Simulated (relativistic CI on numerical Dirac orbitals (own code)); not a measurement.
Electric-dipole lines of Ra⁷⁷⁺

These numbers are calculated, not measured: Dirac-Coulomb-Breit CI, separate exchange-only KLI orbitals for each configuration, a model potential for QED, unscaled Slater integrals (own radial code, finite nucleus).

Configuration list (outside the closed core [Ne]): 3s, 3p, 3d, 4s, 4p, 4d, 4f, 5s, 5p, 5d, 5f, 5g, 6s, 6p, 6d. Levels of other configurations are missing.

```csv
λ vac (Å),Lower,Upper,A (s⁻¹),gf,Branching (%)
1.9264,3p 2P°_3/2 [3],5d 2D_5/2 [17],1.34e+14,4.48e-01,71.2
1.9912,3d 2D_3/2 [4],5f 2F°_5/2 [18],1.81e+14,6.45e-01,62.5
2.0468,3d 2D_5/2 [5],5f 2F°_7/2 [19],1.81e+14,9.09e-01,65.4
2.3349,3p 2P°_1/2 [2],4d 2D_3/2 [9],1.88e+14,6.16e-01,79.0
2.4401,3s 2S_1/2 [1],4p 2P°_1/2 [7],1.50e+14,2.67e-01,77.1
2.7382,3p 2P°_3/2 [3],4d 2D_5/2 [10],2.57e+14,1.73e+00,99.3
2.8562,3d 2D_3/2 [4],4f 2F°_5/2 [11],5.11e+14,3.75e+00,93.2
2.9599,3d 2D_5/2 [5],4f 2F°_7/2 [12],5.24e+14,5.50e+00,99.6
3.1641,3p 2P°_3/2 [3],4s 2S_1/2 [6],1.25e+14,3.76e-01,76.8
5.1904,4p 2P°_1/2 [7],5d 2D_3/2 [16],3.12e+13,5.04e-01,17.3
5.9697,4p 2P°_3/2 [8],5d 2D_5/2 [17],5.06e+13,1.62e+00,26.8
6.1645,4d 2D_3/2 [9],5f 2F°_5/2 [18],9.00e+13,3.08e+00,31.1
6.3627,4d 2D_5/2 [10],5f 2F°_7/2 [19],9.54e+13,4.63e+00,34.5
6.5002,4f 2F°_5/2 [11],5g 2G_7/2 [20],1.55e+14,7.85e+00,94.8
6.5865,4f 2F°_7/2 [12],5g 2G_9/2 [21],1.58e+14,1.03e+01,98.3
6.9997,4p 2P°_3/2 [8],5s 2S_1/2 [13],4.08e+13,6.00e-01,31.8
11.064,5p 2P°_3/2 [15],6d 2D_5/2 [26],1.45e+13,1.60e+00,11.4
11.326,3p 2P°_1/2 [2],3d 2D_3/2 [4],7.03e+12,5.41e-01,99.8
11.527,3s 2S_1/2 [1],3p 2P°_3/2 [3],9.40e+12,7.49e-01,100.0
13.102,5p 2P°_3/2 [15],6s 2S_1/2 [22],1.61e+13,8.28e-01,17.7
28.097,4p 2P°_1/2 [7],4d 2D_3/2 [9],1.98e+12,9.35e-01,0.8
28.135,4s 2S_1/2 [6],4p 2P°_3/2 [8],2.24e+12,1.06e+00,2.4
29.578,3p 2P°_3/2 [3],3d 2D_5/2 [5],4.95e+11,3.90e-01,99.5
56.107,5s 2S_1/2 [13],5p 2P°_3/2 [15],7.23e+11,1.36e+00,0.9
56.261,5p 2P°_1/2 [14],5d 2D_3/2 [16],6.76e+11,1.28e+00,0.4
73.466,4p 2P°_3/2 [8],4d 2D_5/2 [10],1.38e+11,6.72e-01,0.1
98.443,6s 2S_1/2 [22],6p 2P°_3/2 [24],2.85e+11,1.66e+00,0.5
98.831,6p 2P°_1/2 [23],6d 2D_3/2 [25],2.74e+11,1.61e+00,0.2
146.52,5p 2P°_3/2 [15],5d 2D_5/2 [17],4.80e+10,9.27e-01,0.0
256.36,6p 2P°_3/2 [24],6d 2D_5/2 [26],1.97e+10,1.17e+00,0.0
```

Terms are leading LS components. Brackets give the number of a level in order of energy, since labels repeat. The list gives strong lines, with weight on those to low levels, without lines whose two gauges differ by over a factor of 2.5. Levels whose partners in the same complex of configurations lie outside the list can be far off, and so can their lines. Rates are taken at the computed energies, electric ones in the length gauge.

At this charge energies of transitions that change n are usually good to better than 1 %, and those within a shell (Δn = 0) to a few per cent.

Problem. From the table, what is the radiative lifetime of 5d 2D_5/2?

Solution. The listed rates from this level add up to about 1.85e+14 s⁻¹, 98 % of its decay; with all channels τ = 5.30e-15 s.

Time and hardware: the run behind this needed 0.93 s of wall time on one thread (processor not recorded).
